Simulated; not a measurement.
Consider the formal hydrolysis of the Si–N bond: `NC[SiH](N)N` + H₂O → `NC[SiH](N)O` + NH₃.

Computed with an electronic-structure code on PBE0-D4/def2-TZVP structures; ΔE is electronic, products minus reactants. CCSD(T)/CBS adds triple-zeta CCSD(T) − MP2 to the extrapolated MP2 energy (def2 sets, frozen cores). This one scheme is used for every species. Functionals use def2-TZVPP. One conformer a species, not always the lowest.

`NC[SiH](N)N`:

```xyz
14

N     0.439   -1.868   -0.663
C     1.196   -0.644   -0.354
Si    0.140    0.778    0.284
N    -0.913    1.166   -1.021
N    -0.875    0.412    1.615
H    -0.350   -1.637   -1.256
H     0.042   -2.243    0.191
H     1.970   -0.891    0.380
H     1.748   -0.339   -1.252
H     1.026    1.875    0.787
H    -1.663    1.822   -0.873
H    -0.552    1.238   -1.959
H    -0.589    0.592    2.562
H    -1.620   -0.261    1.560
```

H₂O:

Z-matrix (Å, degrees):
```
O
H 1 0.960
H 1 0.960 2 105.1
```

`NC[SiH](N)O`:

Cartesian coordinates in Å:
```
N -0.726 0.748 1.453
C 0.036 1.215 0.294
Si 0.263 -0.245 -0.852
N 1.070 -1.565 -0.122
O -1.295 -0.643 -1.240
H -0.864 1.489 2.128
H -1.644 0.438 1.157
H -0.409 2.072 -0.236
H 1.031 1.532 0.626
H 1.056 0.097 -2.067
H 0.918 -1.765 0.854
H 1.988 -1.840 -0.427
H -1.425 -1.534 -1.570
```

NH₃:

Cartesian coordinates in Å:
```
N -0.077 -0.248 0.109
H 0.495 -0.364 -0.718
H -0.878 0.310 -0.159
H 0.460 0.302 0.768
```

| level | ΔE (kcal/mol) |
| --- | --- |
| PBE-D4 | -12.4 |
| B2PLYP | -14.3 |
| HF/def2-QZVPP | -15.6 |
| CCSD/CBS(def2) | -13.3 |

What does CCSD(T)/CBS give? (Estimate.)

The calculation gave: -13.0 kcal/mol. The listed levels differ from it by 0.6, -1.3, -2.6, -0.3 kcal/mol.

Largest T1 diagnostic among the species: 0.010.

The D4 term adds +0.8 kcal/mol with B3LYP and +0.5 kcal/mol with PBE0; it sums over pairs of atoms, weighted by their polarisabilities, and B3LYP, whose exchange is more repulsive, gets the larger term. In def2-TZVPP, CCSD(T) changes the Hartree–Fock value by +2.0 kcal/mol (the triples alone add +0.3 kcal/mol) and MP2 changes it by +2.1 kcal/mol.

B3LYP here is the variant with VWN-RPA as its local correlation; programs differ in this.

CCSD(T)/CBS has its own doubt, a few kJ/mol and more with outer-core shells, so smaller differences from it don't rank the levels.

Wall-clock times of runs on species here (3 to 14 atoms): PBE0-D4/def2-TZVPP single point (4 runs), 0.2 to 3.5 s each on 2 to 4 threads; PBE-D4/def2-TZVPP single point (4 runs), 0.25 to 3.1 s each on 2 to 4 threads; CCSD(T)/def2-QZVPP single point (2 runs), 1.4 to 10 s each on 2 threads; PBE0-D4/def2-TZVP relaxation (4 runs), 0.8 to 44 s each on 2 to 4 threads; MP2/def2-QZVPP single point (2 runs), 23 to 32 s each on 4 threads; CCSD(T)/def2-TZVPP single point (4 runs), 0.3 s to 4.8 min each on 2 to 4 threads. They ran on various AMD EPYC and Arm Neoverse processors (where recorded). Some hosts were shared, and the program was a development build.
